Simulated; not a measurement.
BFH4O (SMILES BF.O) moved off its minimum; all values from the program, cores frozen in correlated methods.
(charge 0, multiplicity 1)
```xyz
7

B     -0.63151     0.33142     0.18717
H     -0.87052     0.47339     1.40808
H     -1.48749    -0.00767    -0.75374
F      0.17658     1.08086    -0.37007
O      0.32732    -1.25974     0.10923
H      1.19217    -1.03246     0.87768
H      0.59634    -1.46938    -0.65957
```

Problem. Give the forces (eV/Å), the total energy and the dipole at CCSD(T)/cc-pVTZ.

Solution. 
```tsv
atom	Fx	Fy	Fz
B1	-5.427	-4.084	0.721
H2	0.204	-0.442	-0.958
H3	0.335	-0.033	1.858
F4	4.927	4.706	-2.220
O5	-0.139	3.408	13.640
H6	-3.716	-1.368	-4.210
H7	3.816	-2.187	-8.830
```
Energy -202.0276 hartree, dipole 3.80 D.
